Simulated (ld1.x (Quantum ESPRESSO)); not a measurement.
**Configuration tests for Br (Z = 35) (TM)**

| Quantity | Value |
| --- | --- |
| Element | bromine |
| Generator | ld1.x (Quantum ESPRESSO) 7.5 |
| Type | norm-conserving Troullier–Martins (Kleinman–Bylander form) |
| Functional | PW91 |
| Relativity | scalar-relativistic |
| Frozen core | [Ne] |
| Valence charge | 25 |
| Reference configuration | 3s2 3p6 3d10 4s2 4p5 |
| Partial waves | 3s (bound): rc 0.70 bohr; 3p (bound): rc 0.55 bohr; 3d (bound): rc 1.10 bohr |
| Local potential | all-electron potential smoothed inside 0.70 bohr (lloc = -1) |
| Core correction | Bessel-smoothed model core, default radius (core density twice the valence density) |

Occupied shells without a wave of their own: 4p, 4s. They enter only through the test configuration that unscreens the potential, and ld1.x also counts them in the model core charge.

Energies are relative to the spin-unpolarised reference configuration 3s2 3p6 3d10 4s2 4p5; without spin polarisation the order of configurations can differ from experiment.

ld1.x takes every shell without a wave as core, so the model core holds the 4p, 4s electrons as well and exchange and correlation see them twice. This cancels in the reference configuration, but the file is broken for other ones, and its errors say nothing about a proper core correction.

| valence configuration | charge | ΔE all-electron (eV) | error AE − PS (meV) |
| --- | --- | --- | --- |
| 3s2 3p6 3d10 4s2 4p4 | +1 | 12.611 | -102 |
| 3s2 3p6 3d10 4s2 4p3 | +2 | 35.443 | -458 |
| 3s2 3p6 3d10 4s2 4p2 | +3 | 69.517 | -1129 |
| 3s2 3p6 3d10 4s1 4p5 | +1 | 25.638 | -699 |
| 3s2 3p6 3d10 4s2 4p1 | +4 | 115.660 | -2190 |
| 3s2 3p6 3d9 4s2 4p6 | 0 | 64.373 | +190 |
| 3s2 3p6 3d9 4s2 4p5 | +1 | 78.560 | +175 |

The potential misses its own reference levels by up to 0.6 eV.

The calculation behind this needed 1.6 s on one thread (processor not recorded).
